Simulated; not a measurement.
`O[Si]1(F)CS1` + `BC(C)(C)F` → `F[Si]1(F)CS1` + `BC(C)(C)O`  (redistribution)

Program: an electronic-structure code. Geometries: PBE0-D4/def2-TZVP. ΔE: electronic, gas phase. CBS: MP2 limit from def2 TZ/QZ plus the TZ coupled-cluster correction, frozen cores. Functionals use def2-TZVPP. Each species was taken in one conformer, which may not be the lowest. Close contacts that the SMILES don't draw, and that count in the energies: O···B 1.66 Å in `BC(C)(C)O`.

```csv
level,ΔE (kJ/mol)
BLYP-D4,-39.7
B97M-V,-44.7
BLYP,-38.0
r2SCANh,-43.9
BHLYP,-26.4
CAM-B3LYP,-35.9
HF/CBS(def2),-4.9
MP2/CBS(def2),-48.2
```

(1) What does CCSD(T)/CBS give? (Best estimate.)

Largest T1 diagnostic among the species: 0.012.

Answers

(1) The calculation gave: -42.1 kJ/mol. The listed levels differ from it by 2.4, -2.6, 4.1, -1.8, 15.7, 6.2, 37.2, -6.1 kJ/mol.

Leaving LDA and LC-ωPBE aside and taking each functional with its dispersion term where it has one, the values, not all of them listed here, spread over 25.1 kJ/mol, from PBE-D4 to BHLYP-D4. LDA lies −14.2 kJ/mol from PBE without D4. In def2-TZVPP, CCSD(T) changes the Hartree–Fock value by −40.2 kJ/mol (the triples alone add −6.0 kJ/mol) and MP2 changes it by −46.2 kJ/mol. From BLYP to BHLYP (50 % exact exchange), in def2-TZVPP and without D4, ΔE moves by +11.7 kJ/mol.

CCSD(T)/CBS has its own doubt, a few kJ/mol and more with outer-core shells, so smaller differences from it don't rank the levels.

Wall times of runs on species here (7 to 14 atoms): BLYP-D4/def2-TZVPP single point (4 runs), 0.95 to 2.9 s each; PBE0-D4/def2-TZVPP single point (4 runs), 1.2 to 3.9 s each; B97M-V/def2-TZVPP single point (4 runs), 3.1 to 13 s each; PBE0-D4/def2-TZVP vibrational analysis (4 runs), 73 s to 2.8 min each. They ran on 2 to 4 threads of various AMD EPYC, Arm Neoverse and Intel Xeon processors. The hosts were shared with other jobs. The program was a development build.
